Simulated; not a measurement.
Results of a calculation; reference values are marked as such.
Species: Fm+. Configuration: [Rn] 5f12 7s1. Code: a radial shooting solver on a logarithmic mesh with Libxc functionals. Model: scalar-relativistic Kohn-Sham, PBEsol, spin-unpolarised, spherical densities, finite nucleus; Fermi nuclear charge, rms radius 5.89 fm (estimated from 0.836 A^(1/3) + 0.57 fm).

Unscreened Slater integrals over Kohn-Sham orbitals (hartree). Empty in this configuration: 6d.

\begin{tabular}{lr}
integral & value \\ \hline
F0(7s,7s) & 0.25907 \\
F0(7s,5f) & 0.32876 \\
G3(7s,5f) & 0.018009 \\
F0(7s,6p) & 0.31815 \\
G1(7s,6p) & 0.033963 \\
F0(7s,6s) & 0.32596 \\
G0(7s,6s) & 0.011915 \\
F0(7s,6d) & 0.27502 \\
G2(7s,6d) & 0.11897 \\
F0(5f,5f) & 0.82318 \\
F2(5f,5f) & 0.40172 \\
F4(5f,5f) & 0.26060 \\
F6(5f,5f) & 0.19083 \\
F0(5f,6p) & 0.63887 \\
F2(5f,6p) & 0.27425 \\
G2(5f,6p) & 0.17830 \\
G4(5f,6p) & 0.13060 \\
F0(5f,6s) & 0.75436 \\
G3(5f,6s) & 0.23120 \\
F0(5f,6d) & 0.39118 \\
F2(5f,6d) & 0.10497 \\
F4(5f,6d) & 0.051960 \\
G1(5f,6d) & 0.057691 \\
G3(5f,6d) & 0.041512 \\
G5(5f,6d) & 0.030750 \\
F0(6p,6p) & 0.56170 \\
F2(6p,6p) & 0.30540 \\
F0(6p,6s) & 0.62230 \\
G1(6p,6s) & 0.37464 \\
F0(6p,6d) & 0.37488 \\
F2(6p,6d) & 0.15614 \\
G1(6p,6d) & 0.15902 \\
G3(6p,6d) & 0.097946 \\
F0(6s,6s) & 0.71767 \\
F0(6s,6d) & 0.38878 \\
G2(6s,6d) & 0.066370 \\
F0(6d,6d) & 0.30177 \\
F2(6d,6d) & 0.15172 \\
F4(6d,6d) & 0.097873 \\
\end{tabular}

Derived for the open shells (J is the average intra-shell exchange parameter used in DFT+U). 5f: F4/F2 = 0.649, F6/F2 = 0.475, J = (286 F2 + 195 F4 + 250 F6)/6435 = 0.03317 hartree.

Cost: the run behind this needed 0.2 s of wall time on one thread of Arm Neoverse V2. The host was shared, so the time is rough.
